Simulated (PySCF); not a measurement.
**C₆ coefficients of unlike pairs at PBE0**

Calculated with PySCF 2.14 from the dipole response of each species, C₆(A,B) = (3/π) ∫ α_A(iu) α_B(iu) du, in atomic units, from isotropic polarisabilities. For ions this is the dispersion term alone; charge-induced terms of lower order in 1/R come first.

```json
{"species": "Rn", "configuration": "[Rn] (1S)", "basis": "aug-cc-pVTZ-DK3 (9s8p6d3f)", "relativity": "spin-free X2C", "α (bohr³)": "34.05", "C₆ (like pair)": "414.4"}
{"species": "Sb²⁺", "configuration": "[Kr] 4d10 5s2 5p1 (2P)", "basis": "x2c-TZVPPall with one added diffuse shell each of s, p, d, f type (9s7p5d3f)", "relativity": "spin-free X2C", "α (bohr³)": "15.89", "C₆ (like pair)": "100.3"}
{"species": "S", "configuration": "[Ne] 3s2 3p4 (3P)", "basis": "aug-cc-pVTZ-DK (6s5p3d2f)", "relativity": "spin-free X2C", "α (bohr³)": "19.74", "C₆ (like pair)": "136.3"}
{"species": "Ba²⁺", "configuration": "[Xe] (1S)", "basis": "aug-cc-pVDZ-X2C (8s7p5d)", "relativity": "spin-free X2C", "α (bohr³)": "9.770", "C₆ (like pair)": "60.44"}
```

**Question.** Estimate C₆ for Ba²⁺ with S.

**Answer.** The integral gives 87.65. The combination rule 2 C_A C_B / (C_A α_B/α_A + C_B α_A/α_B) gives 86.91 and the geometric mean 90.76.

No spin-orbit coupling is included.

The other pairs:

| pair | C₆ |
| --- | --- |
| S, Rn | 237.4 |
| Sb²⁺, Rn | 203.1 |
| Ba²⁺, Rn | 153.9 |
| S, Sb²⁺ | 115.9 |
| Ba²⁺, Sb²⁺ | 76.45 |
